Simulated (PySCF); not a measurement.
Isomers of C10H9F, mass 148.069 u with the commonest isotopes. The calculation used PBE0-D3(BJ)/def2-SVP geometry optimisation, gas phase (PySCF 2.14.0). One conformer each, none proved a minimum here; rigid rotors.

Question: Order these by rotational constant C, largest first.
A. `[F:1][C:2]1=[CH:3][c:4]2[cH:5][cH:6][cH:7][cH:8][c:9]2[CH2:10][CH2:11]1` with C2–C3–C4–C5 165°, C8–C9–C10–C11 -148°, C9–C10–C11–C2 -45°, F1–C2–C11–C10 -154°
B. `[F:1][CH2:2][C:3]1=[CH:4][CH2:5][c:6]2[cH:7][cH:8][cH:9][cH:10][c:11]21` with F1–C2–C3–C4 1°
C. `[F:1][CH2:2][c:3]1[cH:4][cH:5][cH:6][c:7]2[c:8]1[CH2:9][CH:10]=[CH:11]2` with F1–C2–C3–C4 132°

Answer: C (685.8 MHz), A (618.8 MHz), B (594.4 MHz).

Question: Order these by rotational constant A, smallest first.
A. `[F:1][CH2:2][C:3]1=[CH:4][CH2:5][c:6]2[cH:7][cH:8][cH:9][cH:10][c:11]21` with F1–C2–C3–C4 1°
B. `[F:1][C:2]1=[CH:3][c:4]2[cH:5][cH:6][cH:7][cH:8][c:9]2[CH2:10][CH2:11]1` with C2–C3–C4–C5 165°, C8–C9–C10–C11 -148°, C9–C10–C11–C2 -45°, F1–C2–C11–C10 -154°
C. `[F:1][CH2:2][c:3]1[cH:4][cH:5][cH:6][c:7]2[c:8]1[CH2:9][CH:10]=[CH:11]2` with F1–C2–C3–C4 132°

Answer: C (1543 MHz), A (2424 MHz), B (2649 MHz).

Question: Order these by out-of-plane moment Σ m c² = (Ia + Ib − Ic)/2, smallest first.
A. `[F:1][CH2:2][c:3]1[cH:4][cH:5][cH:6][c:7]2[c:8]1[CH2:9][CH:10]=[CH:11]2` with F1–C2–C3–C4 132°
B. `[F:1][CH2:2][C:3]1=[CH:4][CH2:5][c:6]2[cH:7][cH:8][cH:9][cH:10][c:11]21` with F1–C2–C3–C4 1°
C. `[F:1][c:2]1[cH:3][cH:4][cH:5][c:6]([C@:7]23[CH2:8][C@H:9]2[CH2:10]3)[cH:11]1` with C5–C6–C7–C8 -9°
D. `[F:1][C:2]1=[CH:3][c:4]2[cH:5][cH:6][cH:7][cH:8][c:9]2[CH2:10][CH2:11]1` with C2–C3–C4–C5 165°, C8–C9–C10–C11 -148°, C9–C10–C11–C2 -45°, F1–C2–C11–C10 -154°

Answer: B (3.17 u·Å²), D (7.64 u·Å²), A (11.51 u·Å²), C (15.36 u·Å²).

```
                    SMILES  point group  Ia (u·Å²)  Ib (u·Å²)  Ic (u·Å²)      κ  μa (D)  μb (D)  μc (D)
          FCC1=CCc2ccccc21           Cs     208.52     648.02     850.20  -0.80    1.27    0.06    0.02
          FC1=Cc2ccccc2CC1           C1     190.80     641.23     816.74  -0.83    0.59    1.06    0.09
          FCc1cccc2c1CC=C2           C1     327.50     432.48     736.96   0.13    0.35    0.39    1.00
Fc1cccc([C@]23C[C@H]2C3)c1           C1     209.49     686.87     865.64  -0.83    1.14    0.93    0.49
```

Cost: 4 timed runs behind this (PBE0-D3(BJ)/def2-SVP geometry optimisation; inputs of 20 atoms) took 79 s to 16 min of wall time each, on 1 to 2 threads of Arm Neoverse V2 or Intel Xeon Platinum 8488C (where recorded). Some hosts were shared with other jobs.
